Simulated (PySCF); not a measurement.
This PySCF input asks for the NMR shieldings of SMILES C#C[C@H]1CCC[Se]1, C6H8Se; the geometry comes from GFN2-xTB.

```python
import basis_set_exchange as bse
import numpy as np
from pyscf import gto, dft
from pyscf.prop import nmr

atoms = """
C     2.851967   -1.587415    0.466474
C     1.968606   -0.778284    0.490676
C     0.882634    0.161005    0.497975
C     0.160655    0.259702   -0.844271
C    -1.207737    0.880845   -0.597433
C    -1.907444    0.029564    0.447965
Se   -0.549508   -0.368426    1.829975
H     3.640147   -2.279205    0.448177
H     1.237217    1.142063    0.833361
H     0.753684    0.856217   -1.540231
H     0.040364   -0.741281   -1.265630
H    -1.797134    0.917339   -1.515259
H    -1.084795    1.900941   -0.225976
H    -2.245369   -0.921395    0.031956
H    -2.747702    0.536321    0.920330
"""
names = dict.fromkeys(["C", "Se", "H"], "pcSseg-1")
basis = {el: gto.basis.parse(bse.get_basis(n, elements=[el], fmt="nwchem")) for el, n in names.items()}
mol = gto.M(atom=atoms, basis=basis, charge=0, verbose=0)
mf = dft.RKS(mol, xc="PBE0")
mf.grids.level = 2
mf.grids.alignment = dft.numint.BLKSIZE   # the property module wants whole blocks of grid points
mf.conv_tol = 1e-9
mf.kernel()

calc = nmr.RKS(mf)   # GIAO
C = mf.mo_coeff
Co = C[:, mf.mo_occ > 0]
resp = mf.gen_response(singlet=True, hermi=2)
def vind(x):   # induced exchange potential for any number of trial vectors
    d = np.einsum("pi,xij,qj->xpq", C, 2 * x.reshape(-1, C.shape[1], Co.shape[1]), Co, optimize=True)
    return np.einsum("xpq,pi,qj->xij", resp(d - d.transpose(0, 2, 1)), C, Co, optimize=True).ravel()
mo1, _ = nmr.rhf.solve_mo1(calc, with_cphf=vind)
sigma = calc.kernel(mo1)
for i, s in enumerate(sigma):   # ppm
    print("%2d %-2s %9.2f" % (i, mol.atom_pure_symbol(i), np.trace(s) / 3))
```

Q: Give the expected output.

A: 
```
 0 C     107.24
 1 C      97.53
 2 C     145.99
 3 C     142.79
 4 C     149.41
 5 C     148.74
 6 Se   1328.75
 7 H      29.82
 8 H      27.42
 9 H      29.35
10 H      29.95
11 H      29.54
12 H      29.96
13 H      28.34
14 H      28.82
```

These numbers come from an equivalent density-fitted implementation of the same equations, which agrees with the script to about 0.01 ppm for H and up to a few tenths of a ppm for heavy atoms, so last digits may differ.

Relativistic effects, spin–orbit coupling among them, are left out; they matter for Se and for the light atoms bonded to it.

Size and cost of the density-fitted run: 183 basis functions, 35 s wall time on 1 thread of an Intel Xeon Platinum 8259CL, shared host; peak memory 0.83 GiB.
